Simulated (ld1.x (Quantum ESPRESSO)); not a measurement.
# PBE TM dataset for astatine (At), scalar-relativistic all-electron reference.

astatine, norm-conserving Troullier–Martins (Kleinman–Bylander form), made with ld1.x (Quantum ESPRESSO) 7.5 (PBE, scalar-relativistic). Core [Xe] 4f14, reference 5d10 6s2 6p5. Waves: 6p (bound): rc 2.10 bohr; 5d (bound): rc 1.05 bohr; 6s (bound): rc 1.70 bohr. Local part: the s channel. Core correction: Bessel-smoothed model core, default radius (core density twice the valence density).

All-electron outer shells of the reference configuration (PBE, scalar-relativistic, ld1.x):

```
shell  level (eV)  outermost node (bohr)  outermost maximum (bohr)
   5s     -186.52                   0.43                      0.74
   5p     -116.83                   0.46                      0.82
   5d      -39.62                   0.49                      0.97
   6s      -19.37                   0.93                      1.70
   6p       -6.67                   1.07                      2.19
```

(1) Estimate the cutoffs (Ry, on a coarse ladder) from which the occupation-weighted sum of valence levels, in a spherical-Bessel basis at the reference potential, stays within 10 and 1 mRy of its value at 400 Ry.

(2) What does a ghost test show?

(3) Which valence shell sets the plane-wave cutoff?

(4) Tests: 5d10 6s2 6p4; 5d10 6s2 6p3; 5d10 6s2 6p2; 5d10 6s1 6p5; 5d10 6s2 6p5.3; 5d10 6s1 6p6; 5d9 6s2 6p5. Which has the largest error in its energy relative to the reference configuration, and how large is it?

## Answers

(1) 110 Ry and 160 Ry.

(2) No extra level below or beside the all-electron valence levels (p, d, s, f tested).

(3) 5d: its level needs 110 Ry to come within 1 mRy, against 50 Ry for 6s.

(4) 5d9 6s2 6p5, with -250 meV (all-electron minus pseudo) on +46.37 eV.

Timing: the run behind this took 4.8 s of wall time on one thread (processor not recorded).
